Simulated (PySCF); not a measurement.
## Ga(NHMe2)2H3, C₄H₁₇GaN₂

Geometry:
| atom | x (Å) | y (Å) | z (Å) |
| --- | --- | --- | --- |
| Ga1 | -0.090 | -0.160 | 0.000 |
| N2 | -0.166 | -0.134 | 2.460 |
| C3 | -1.509 | -0.256 | 3.033 |
| C4 | 0.547 | 0.995 | 3.066 |
| H5 | 0.339 | -0.970 | 2.752 |
| H6 | -1.988 | -1.140 | 2.611 |
| H7 | -2.098 | 0.625 | 2.776 |
| H8 | -1.463 | -0.355 | 4.124 |
| H9 | 0.593 | 0.891 | 4.156 |
| H10 | 1.560 | 1.023 | 2.663 |
| H11 | 0.039 | 1.927 | 2.815 |
| N12 | -0.018 | -0.197 | -2.462 |
| C13 | 0.598 | -1.397 | -3.036 |
| C14 | 0.560 | 1.010 | -3.061 |
| H15 | -0.993 | -0.215 | -2.759 |
| H16 | 0.099 | -2.275 | -2.623 |
| H17 | 1.655 | -1.429 | -2.770 |
| H18 | 0.499 | -1.406 | -4.128 |
| H19 | 0.453 | 0.998 | -4.152 |
| H20 | 0.042 | 1.881 | -2.657 |
| H21 | 1.618 | 1.074 | -2.805 |
| H22 | 1.460 | -0.143 | 0.059 |
| H23 | -0.889 | 1.169 | -0.056 |
| H24 | -0.848 | -1.516 | -0.007 |

Computed with GIAO BP86/def2-SVP magnetisability, rotational g tensor and spin-rotation constants, non-relativistic, gas phase in PySCF. Geometry: GFN1-xTB.

The calculation is non-relativistic, which matters for the atoms heavier than Zn.

How diamagnetic is it, and how anisotropic?

Isotropic -1652 × 10⁻³⁰ J/T², or -99.5 × 10⁻⁶ cm³/mol; principal values -1720, -1648, -1589 × 10⁻³⁰ J/T², anisotropy 113 × 10⁻³⁰ J/T² (root of half the summed squared differences of the principal values). The susceptibility is in cgs units.

Split it along the inertial axes a, b, c into diamagnetic and paramagnetic parts about the centre of mass, with the quadrupole moment.


```
axis  χ (10⁻⁶ cm³/mol)  diamagnetic (10⁻⁶ cm³/mol)  paramagnetic (10⁻⁶ cm³/mol)  summed x² of all electrons (Å²)  quadrupole Θ (D Å)
   a            -103.4                      -464.4                        361.0                            470.4              +19.58
   b             -99.2                     -2169.1                       2069.9                             68.6              -10.27
   c             -95.9                     -2286.7                       2190.8                             40.9               -9.31
```
Anisotropies 2χaa − χbb − χcc = -11.6 and 2χbb − χaa − χcc = +0.8 × 10⁻⁶ cm³/mol. Θ is traceless in Buckingham's convention.

And the rotational g tensor?


| axis | rotational constant (GHz) | g | nuclear part | electronic part |
| --- | --- | --- | --- | --- |
| a | 4.1290 | -0.0056 | 0.6946 | -0.7003 |
| b | 0.6186 | +0.0031 | 0.6046 | -0.6016 |
| c | 0.5863 | +0.0018 | 0.6052 | -0.6034 |

Asymmetric top; isotopes 12C, 69Ga, 1H, 14N; no vibrational averaging.

The PySCF run behind this (24 atoms in its input) took 71 s (wall time) on one thread of Intel Xeon Platinum 8488C, with a peak memory of 0.68 GiB. The host was shared with other jobs, which can slow a run.
